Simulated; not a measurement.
The aluminium ion Al4+, 9 electrons, occupied as [He] 2s2 2p5.

Method: scalar-relativistic Kohn-Sham, Wu-Cohen GGA, spin-polarised, spherical densities, point nucleus; open shells are filled with parallel spins first; computed with a radial shooting solver on a logarithmic mesh with Libxc functionals.

Energy parts (hartree):
total: -236.09738
kinetic: 236.62586
electron-nucleus: -542.04396
Hartree: 85.72529
exchange-correlation: -16.40457

Orbitals (lengths in bohr, moments of r in powers of bohr):
orbital  occ.  eigenvalue (hartree)      <r^4>
1s up       1             -58.43384  0.0009835
1s down     1             -58.37574  0.0009798
2s up       1              -6.52083     0.3378
2s down     1              -6.41354     0.3464
2p up       3              -5.15124     0.3369
2p down     2              -5.03420     0.3513
3s up       0              -1.77279      20.49
3s down     0              -1.75346      21.12

The highest occupied level is 2p down at -136.99 eV. Spin moment in Bohr magnetons: 1.

Timing: the calculation behind this took 0.09 s (wall time) on one thread (processor not recorded).
